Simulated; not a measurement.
The numbers below are computed, except where a source is named.
Fm2+, configuration [Rn] 5f12.

Level of theory: Dirac Kohn-Sham, RPBE, spin-unpolarised, spherical densities, finite nucleus; open shells are shared between the two j in proportion to 2j + 1; Fermi nuclear charge, rms radius 5.89 fm (estimated from 0.836 A^(1/3) + 0.57 fm) (a radial shooting solver on a logarithmic mesh with Libxc functionals).

Energy parts (eV):
part                       energy
total                  -949169.66
kinetic                1221588.60
electron-nucleus      -2503998.26
Hartree                 348519.05
exchange-correlation    -15279.04

Orbitals (lengths in bohr, moments of r in powers of bohr; <r^-3> diverges for s and p1/2):
orbital	occ.	eigenvalue (eV)	<r^-3>	small-component weight
1s1/2	2	-142155.4	-	1.55e-01
2s1/2	2	-27441.08	-	3.72e-02
2p1/2	2	-26579.33	-	3.75e-02
2p3/2	4	-20733.49	48050	3.05e-02
3s1/2	2	-7115.470	-	1.29e-02
3p1/2	2	-6711.989	-	1.29e-02
3p3/2	4	-5335.867	12370	1.09e-02
3d3/2	4	-4700.425	2221	1.07e-02
3d5/2	6	-4435.986	1620	1.03e-02
4s1/2	2	-1906.575	-	4.85e-03
4p1/2	2	-1718.064	-	4.75e-03
4p3/2	4	-1344.530	3419	3.96e-03
4d3/2	4	-1046.780	586.6	3.74e-03
4d5/2	6	-980.4488	414.9	3.55e-03
4f5/2	6	-588.1017	107.6	3.21e-03
4f7/2	8	-569.6791	99.50	3.13e-03
5s1/2	2	-447.7968	-	1.68e-03
5p1/2	2	-369.7829	-	1.58e-03
5p3/2	4	-273.2052	878.1	1.28e-03
5d3/2	4	-158.9579	129.1	1.06e-03
5d5/2	6	-144.6805	89.44	9.90e-04
5f5/2	5.14286	-20.5269	12.18	5.23e-04
5f7/2	6.85714	-18.5589	10.80	4.93e-04
6s1/2	2	-74.0977	-	4.02e-04
6p1/2	2	-50.9701	-	3.21e-04
6p3/2	4	-36.2573	122.8	2.20e-04

The highest occupied level is 5f7/2 at -18.559 eV. Summed over all electrons, <r^2> = 52.74 bohr^2, which gives a Langevin (diamagnetic) susceptibility term of -41.8 x 10^-6 cm^3/mol. The electron density at the nucleus is 1.219e+07 e/bohr^3. For comparison, the ionisation energy in NIST's Atomic Spectra Database is 23.2 eV (semi-empirical). In exact Kohn-Sham theory the highest level is minus the ionisation energy, but local and semilocal functionals leave it too shallow, through self-interaction and a potential that decays too fast; potentials with the right tail come closer.

Beside tabulated values, note that spin-unpolarised runs miss the spin-polarisation part of the exchange energy of open shells.

The run behind this needed 0.27 s on one thread of Arm Neoverse N1. The host was shared, so the time is rough.
